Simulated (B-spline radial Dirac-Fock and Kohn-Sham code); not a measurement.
# The L3-M23M23 Auger spectrum of At⁴⁺

System: the At⁴⁺ ion in the configuration [Xe] 4f14 5d10 6s2 6p1.

Calculated with a B-spline atomic structure program, using ΔSCF Dirac-Fock with Breit, self-energy and vacuum polarisation, finite nucleus, configuration average. The two-hole levels come from diagonalising the Coulomb interaction among the jj configurations; intensities are independent-particle Coulomb rates. Kinetic energies are from the vacuum level. No correlation. Open outer shells are spectators and are not coupled to the holes.

```
kinetic energy (eV)  J  leading jj holes (weight)  leading LS term (weight)
             6058.9  0                M2M2 (1.00)                ³P0 (0.65)
             6653.4  2                M2M3 (1.00)                ¹D2 (0.68)
             6664.7  1                M2M3 (1.00)                ³P1 (1.00)
             7226.2  0                M3M3 (1.00)                ¹S0 (0.65)
             7248.6  2                M3M3 (1.00)                ³P2 (0.68)
```

The intensity is shared as follows: 7248.6 eV 41.1 %, 6653.4 eV 32.0 %, 6664.7 eV 14.1 %, 7226.2 eV 12.7 %, 6058.9 eV 0.0 %.

The strongest line, by its leading LS label ³P2, lies at 7248.6 eV. The mean weight of the leading component is 1.00 in jj and 0.73 in LS coupling, so jj labels describe these levels better.

Run: 90 s of CPU time on 1 thread of Intel(R) Xeon(R) Platinum 8259CL CPU @ 2.50GHz (shared host), peak memory 0.64 GiB.
